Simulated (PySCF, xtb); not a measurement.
C₃H₁₀O₂Si, SMILES O([Si@@H](C)O)CC. Other conformers were not sampled.

Harmonic wavenumbers (cm⁻¹) from GFN2-xTB run with xtb at its own minimum, in rising order: 27, 85, 95, 122, 155, 212, 241, 262, 304, 363, 678, 688, 724, 765, 805, 828, 829, 865, 928, 1000, 1098, 1147, 1158, 1267, 1348, 1380, 1400, 1477, 1486, 1491, 1495, 1496, 2203, 2885, 2912, 3028, 3034, 3044, 3045, 3049, 3063, 3669.

Question: What does PBE-D3(BJ)/def2-SVP (PySCF 2.14.0) give at its own minimum? (Estimate from the structure and the level; the computed values follow.)

Answer: 28, 46, 118, 141, 203, 215, 264, 280, 336, 376, 638, 695, 724, 745, 789, 807, 834, 881, 926, 955, 1081, 1119, 1136, 1220, 1261, 1327, 1368, 1377, 1380, 1403, 1424, 1448, 2115, 2899, 2938, 2976, 2978, 3072, 3073, 3078, 3085, 3766. Paired by order, the mean absolute difference is 36 cm⁻¹ and the zero-point energies are 80.3 and 79.4 kcal/mol.
